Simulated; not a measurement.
`C[SiH]([AlH2])O[SiH3]` + `[NH2][AlH2]` → `[AlH2][NH][AlH2]` + `C[SiH2]O[SiH3]`  (cleavage of the Al–Si bond)

Program: an electronic-structure code. Geometries: PBE0-D4/def2-TZVP. ΔE: electronic, gas phase. CBS: MP2 limit from def2 TZ/QZ plus the TZ coupled-cluster correction, frozen cores. This one scheme is used for every species. DFT in def2-TZVPP. B3LYP here is the variant with VWN-RPA as its local correlation; programs differ in this. Each species was taken in one conformer, which may not be the lowest.

| level | ΔE (kcal/mol) | difference from CCSD(T)/CBS |
| --- | --- | --- |
| PBE-D4 | -22.9 | 4.9 |
| PBE0-D4 | -24.1 | 3.7 |
| B3LYP-D4 | -27.0 | 0.8 |
| ωB97X-V | -26.9 | 0.9 |
| ωB97M-V | -28.7 | -0.9 |
| PBE | -23.2 | 4.6 |
| r2SCAN | -27.5 | 0.3 |
| CCSD(T)/def2-TZVPP | -28.2 | -0.4 |
| MP2/CBS(def2) | -30.1 | -2.3 |
| CCSD/CBS(def2) | -27.9 | -0.1 |
| CCSD(T)/CBS | -27.8 | 0 |

Largest T1 diagnostic among the species: 0.012.

From PBE to PBE0 (25 % exact exchange), in def2-TZVPP and without D4, ΔE moves by −1.2 kcal/mol.

CCSD(T)/CBS has its own doubt, a few kJ/mol and more with outer-core shells, so smaller differences from it don't rank the levels.

Wall times of runs on species here (6 to 14 atoms): PBE-D4/def2-TZVPP single point (4 runs), 1.7 to 6 s each on 2 to 4 threads; PBE0-D4/def2-TZVP vibrational analysis (3 runs), 46 s to 6.1 min each on 2 threads. They ran on Arm Neoverse V2 or Intel Xeon at 2.8 GHz (where recorded). Some hosts were shared with other jobs. The program was a development build.
